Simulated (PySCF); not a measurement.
## Which basis set comes closest?

Molecule: `InChI=1S/C6H4F2/c7-5-2-1-3-6(8)4-5/h1-4H`.

Geometry:
```tsv
atom	x (Å)	y (Å)	z (Å)
F1	-1.686	-2.000	-0.228
C2	-0.873	-0.953	-0.114
C3	0.497	-1.164	-0.005
C4	1.333	-0.055	0.115
C5	0.815	1.238	0.125
C6	-0.561	1.403	0.011
F7	-1.069	2.631	0.015
C8	-1.427	0.322	-0.109
H9	0.885	-2.183	-0.014
H10	2.411	-0.203	0.203
H11	1.454	2.118	0.217
H12	-2.503	0.470	-0.196
```

Geometry PBE0-D3(BJ)/def2-SVP throughout; GIAO in PySCF 2.14.0 with density-fitted response routines, gas phase, one conformer, non-relativistic; equivalent atoms averaged; functional PBE0.

Reference values (measured; G. Saielli, R. Bini, A. Bagno, Computational 19F NMR. 2. Organic compounds, RSC Adv. 2014, ESI (exp. from Berger-Braun-Kalinowski 1994 and Everett 1995)): δ(F1/F7) = -110.5 ppm vs CFCl3. Computed shifts are taken against CFCl3, calculated as an isolated molecule at each level.

Question: How do the basis sets STO-3G, pcSseg-0, 6-31G, 6-31G*, cc-pVDZ, def2-SVP, pcSseg-1, aug-cc-pVDZ, 6-311+G(2d,p), def2-TZVP, cc-pVTZ, IGLO-III perform against the reference? Times are CPU seconds on shared hosts with different chips, so compare them loosely.

Answer: 
| basis set | functions | F1/F7 | abs. error F | core-s |
| --- | --- | --- | --- | --- |
| STO-3G | 44 | -10.5 | 100.0 | 4.9 |
| pcSseg-0 | 80 | -98.0 | 12.5 | 5.1 |
| 6-31G | 80 | -114.4 | 3.9 | 9.9 |
| 6-31G* | 120 | -100.8 | 9.7 | 16 |
| cc-pVDZ | 132 | -95.4 | 15.1 | 12 |
| def2-SVP | 132 | -86.3 | 24.2 | 11 |
| pcSseg-1 | 156 | -105.9 | 4.6 | 15 |
| aug-cc-pVDZ | 220 | -107.4 | 3.1 | 26 |
| 6-311+G(2d,p) | 240 | -113.8 | 3.3 | 40 |
| def2-TZVP | 272 | -108.7 | 1.8 | 35 |
| cc-pVTZ | 296 | -104.2 | 6.3 | 41 |
| IGLO-III | 320 | -111.9 | 1.4 | 43 |

For $^{19}$F the closest is IGLO-III (1.4 ppm) and the furthest STO-3G (100.0 ppm). Where a smaller basis beats a larger one, errors probably cancel. One molecule is a small sample, and vibrational and solvent effects are absent from the calculation.

A small basis that lands close on one nucleus may do so by chance; judge by the trend and by all nuclei.
